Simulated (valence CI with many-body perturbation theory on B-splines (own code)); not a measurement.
**Hyperfine factors and g values of Sg⁶⁷⁺**

Computed by relativistic CI+MBPT: three valence electrons over a frozen Dirac-Fock core [Kr], radial functions for each j: 9 s, 9 p, 10 d, 8 f, 5 g, 3 h, 1 i, with the one-electron correlation potential Σ1, the two-electron term Σ2, the three-electron term Σ3, Breit, model QED; selected CI, second order for the rest (own B-spline code, finite nucleus).

The last digits are not significant, and no measured levels were compared; by estimate large intervals hold to a few tenths of a per cent, small ones and those within an open d or f shell to about a per cent. The list stops below the first excitations out of the core. Only levels of the ground parity were solved; by the run's estimate the other parity begins above the list, which can be wrong where configurations are misplaced.

A/g_I is the dipole constant over the nuclear g factor μ/I (μ in nuclear magnetons, uniformly magnetised nucleus), B/Q the quadrupole constant per barn. Both hold the static response of the core; the bare values leave it out. Large factors of s and p1/2 electrons are usually good to 5 to 10 %; those of open d and f shells near neutrality can be off by tens of per cent, and small factors of p3/2, d and f electrons come from cancelling terms and can be off by a factor of two or in sign, in half-filled shells by more. B is blank for J = 1/2, where it vanishes, and for nearly pure S terms. Energies count from the lowest level.

Levels are named by their leading jj configuration (3d3/2^4 stands for four electrons in 3d with j = 3/2), which in mixed levels can hold well under half, so a name can repeat and another be missing. Letters in brackets count levels of one name in rising energy.

```tsv
Level	E (cm⁻¹)	g	A/g_I (MHz)	A/g_I bare	B/Q (MHz/b)	B/Q bare
(4d3/2^3) J=3/2	0	0.762	125000	123000	-98400	-95600
(4d3/2^2 4d5/2) J=5/2 [a]	933970	1.060	67700	68400	-54600	-53300
(4d3/2^2 4d5/2) J=3/2	961600	1.146	53000	54600	-10500	-10100
(4d3/2^2 4d5/2) J=9/2	987340	1.018	78400	78900	97000	92900
(4d3/2^2 4d5/2) J=7/2	991260	1.026	76000	76500	41800	40000
(4d3/2^2 4d5/2) J=1/2	991510	1.759	-67700	-60600		
(4d3/2^2 4d5/2) J=5/2 [b]	1119800	1.191	44700	46700	160000	154000
```

The run behind this took 52 s of wall time on one thread of Arm Neoverse V1. The host was shared with other jobs.
